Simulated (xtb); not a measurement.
xtb input (GFN1-xTB):

```bash
xtb mol.xyz --gfn 1 --sp --chrg 0 --uhf 1
```
mol.xyz:
```
17

C      2.68642645    -0.06854834    -0.53565419
C      1.18743575    -0.22198390    -0.78057244
C      0.35289829     0.21444340     0.37929844
C     -1.03608560     0.11970830     0.44277417
C     -1.73170659     0.55226054     1.55180452
C     -1.78952248    -0.46765939    -0.72698434
H      2.94362940     0.97296745    -0.33106268
H      3.26504845    -0.39260394    -1.40182686
H      3.00436173    -0.66400631     0.32279013
H      0.96219459    -1.26668208    -1.03104438
H      0.90512765     0.34597748    -1.67775578
H      0.86914445     0.64358654     1.23214816
H     -2.80913573     0.48150023     1.60671375
H     -1.21466754     0.97659053     2.40264903
H     -2.86276690    -0.47120929    -0.54240791
H     -1.47559290    -1.49584616    -0.92249879
H     -1.60401802     0.10040198    -1.64170155
```

Output:

```
-----------------------------------------------------------
     |                   =====================                   |
     |                           x T B                           |
     |                   =====================                   |
     |                         S. Grimme                         |
     |          Mulliken Center for Theoretical Chemistry        |
     |                    University of Bonn                     |
      -----------------------------------------------------------

   xtb is free software: you can redistribute it and/or modify it under
   the terms of the GNU Lesser General Public License as published by
   the Free Software Foundation, either version 3 of the License, or
   (at your option) any later version.

   xtb is distributed in the hope that it will be useful,
   but WITHOUT ANY WARRANTY; without even the implied warranty of
   MERCHANTABILITY or FITNESS FOR A PARTICULAR PURPOSE.  See the
   GNU Lesser General Public License for more details.

   Cite this work as:
   * C. Bannwarth, E. Caldeweyher, S. Ehlert, A. Hansen, P. Pracht,
     J. Seibert, S. Spicher, S. Grimme, WIREs Comput. Mol. Sci., 2020, 11,
     e01493. DOI: 10.1002/wcms.1493

   for GFN2-xTB:
   * C. Bannwarth, S. Ehlert and S. Grimme., J. Chem. Theory Comput., 2019,
     15, 1652-1671. DOI: 10.1021/acs.jctc.8b01176
   for GFN1-xTB:
   * S. Grimme, C. Bannwarth, P. Shushkov, J. Chem. Theory Comput., 2017,
     13, 1989-2009. DOI: 10.1021/acs.jctc.7b00118
   for GFN0-xTB:
   * P. Pracht, E. Caldeweyher, S. Ehlert, S. Grimme, ChemRxiv, 2019, preprint.
     DOI: 10.26434/chemrxiv.8326202.v1
   for GFN-FF:
   * S. Spicher and S. Grimme, Angew. Chem. Int. Ed., 2020, 59, 15665-15673.
     DOI: 10.1002/anie.202004239

   for ALPB and GBSA implicit solvation:
   * S. Ehlert, M. Stahn, S. Spicher, S. Grimme, J. Chem. Theory Comput.,
     2021, 17, 4250-4261. DOI: 10.1021/acs.jctc.1c00471

   for ddCOSMO and CPCM-X implicit solvation:
   * M. Stahn, S. Ehlert, S. Grimme, J. Phys. Chem. A,
     2023, XX, XXXX-XXXX. DOI: 10.1021/acs.jpca.3c04382

   for DFT-D4:
   * E. Caldeweyher, C. Bannwarth and S. Grimme, J. Chem. Phys., 2017,
     147, 034112. DOI: 10.1063/1.4993215
   * E. Caldeweyher, S. Ehlert, A. Hansen, H. Neugebauer, S. Spicher,
     C. Bannwarth and S. Grimme, J. Chem. Phys., 2019, 150, 154122.
     DOI: 10.1063/1.5090222
   * E. Caldeweyher, J.-M. Mewes, S. Ehlert and S. Grimme, Phys. Chem. Chem. Phys.
     2020, 22, 8499-8512. DOI: 10.1039/D0CP00502A

   for sTDA-xTB:
   * S. Grimme and C. Bannwarth, J. Chem. Phys., 2016, 145, 054103.
     DOI: 10.1063/1.4959605

   in the mass-spec context:
   * V. Asgeirsson, C. Bauer and S. Grimme, Chem. Sci., 2017, 8, 4879.
[...]
         :: halogen bond corr.         0.000000000000 Eh    ::
         :: add. restraining           0.000000000000 Eh    ::
         :: total charge               0.000000000000 e     ::
         :::::::::::::::::::::::::::::::::::::::::::::::::::::

           -------------------------------------------------
          |                Property Printout                |
           -------------------------------------------------

    * Orbital Energies and Occupations

         #    Occupation            Energy/Eh            Energy/eV
      -------------------------------------------------------------
         1        2.0000           -0.6564625             -17.8633
       ...           ...                  ...                  ...
         6        2.0000           -0.5755870             -15.6625
         7        2.0000           -0.5537113             -15.0673
         8        2.0000           -0.5496446             -14.9566
         9        2.0000           -0.5367082             -14.6046
        10        2.0000           -0.5276536             -14.3582
        11        2.0000           -0.5148945             -14.0110
        12        2.0000           -0.5026791             -13.6786
        13        2.0000           -0.4911762             -13.3656
        14        2.0000           -0.4894086             -13.3175
        15        2.0000           -0.4750250             -12.9261
        16        2.0000           -0.4703205             -12.7981
        17        2.0000           -0.4440092             -12.0821
        18        1.0000           -0.3447109              -9.3801 (HOMO)
        19                         -0.2004198              -5.4537 (LUMO)
        20                         -0.1374365              -3.7398
        21                         -0.1251449              -3.4054
        22                         -0.1122792              -3.0553
        23                         -0.0951447              -2.5890
        24                         -0.0873828              -2.3778
        25                         -0.0850312              -2.3138
        26                         -0.0619748              -1.6864
        27                         -0.0589322              -1.6036
        28                         -0.0498750              -1.3572
        29                         -0.0364181              -0.9910
       ...                                ...                  ...
        46                          0.5354347              14.5699
      -------------------------------------------------------------
                  HL-Gap            0.1442911 Eh            3.9264 eV
             Fermi-level           -0.3334627 Eh           -9.0740 eV

  Mulliken/CM5 charges         n(s)   n(p)   n(d)
     1C    -0.08481 -0.23544   1.007  3.078  0.000
     2C    -0.02996 -0.13743   1.023  3.007  0.000
     3C    -0.06150 -0.12118   1.081  2.981  0.000
     4C     0.02180 -0.00023   1.078  2.900  0.000
     5C    -0.10569 -0.20600   1.054  3.051  0.000
     6C    -0.09160 -0.23656   1.007  3.085  0.000
     7H     0.02959  0.08115   0.970  0.000  0.000
     8H     0.02899  0.08006   0.971  0.000  0.000
     9H     0.02963  0.08119   0.970  0.000  0.000
    10H     0.03364  0.08876   0.966  0.000  0.000
    11H     0.03479  0.08961   0.965  0.000  0.000
    12H     0.03112  0.08834   0.969  0.000  0.000
    13H     0.03065  0.08395   0.969  0.000  0.000
    14H     0.03154  0.08485   0.968  0.000  0.000
    15H     0.03341  0.08606   0.967  0.000  0.000
    16H     0.03432  0.08655   0.966  0.000  0.000
    17H     0.03406  0.08632   0.966  0.000  0.000

Wiberg/Mayer (AO) data.
largest (>0.10) Wiberg bond orders for each atom

 ---------------------------------------------------------------------------
     #   Z sym  total        # sym  WBO       # sym  WBO       # sym  WBO
 ---------------------------------------------------------------------------
     1   6 C    3.996 --     2 C    1.017     9 H    0.988     7 H    0.988
                             8 H    0.987
     2   6 C    3.998 --     3 C    1.047     1 C    1.017    10 H    0.955
                            11 H    0.952
     3   6 C    3.752 --     4 C    1.423     2 C    1.047    12 H    0.974
                             5 C    0.226
     4   6 C    3.990 --     5 C    1.524     3 C    1.423     6 C    1.015
     5   6 C    3.785 --     4 C    1.524    13 H    0.982    14 H    0.981
                             3 C    0.226
     6   6 C    3.997 --     4 C    1.015    15 H    0.986    17 H    0.977
                            16 H    0.976
     7   1 H    1.005 --     1 C    0.988
     8   1 H    1.005 --     1 C    0.987
     9   1 H    1.005 --     1 C    0.988
    10   1 H    1.009 --     2 C    0.955
    11   1 H    1.009 --     2 C    0.952
    12   1 H    1.001 --     3 C    0.974
    13   1 H    1.004 --     5 C    0.982
    14   1 H    1.003 --     5 C    0.981
    15   1 H    1.005 --     6 C    0.986
    16   1 H    1.005 --     6 C    0.976
    17   1 H    1.005 --     6 C    0.977
 ---------------------------------------------------------------------------

Topologies differ in total number of bonds
Writing topology from bond orders to xtbtopo.mol

 dipole moment from electron density (au)
     X       Y       Z
   0.1577  -0.1059  -0.2835  total (Debye):    0.867

           -------------------------------------------------
          | TOTAL ENERGY              -18.548984194242 Eh   |
          | GRADIENT NORM               0.010211711888 Eh/α |
          | HOMO-LUMO GAP               3.926359890066 eV   |
           -------------------------------------------------

------------------------------------------------------------------------
------------------------------------------------------------------------
 total:
Note: The following floating-point exceptions are signalling: IEEE_DENORMAL
normal termination of xtb
 SCF:
```
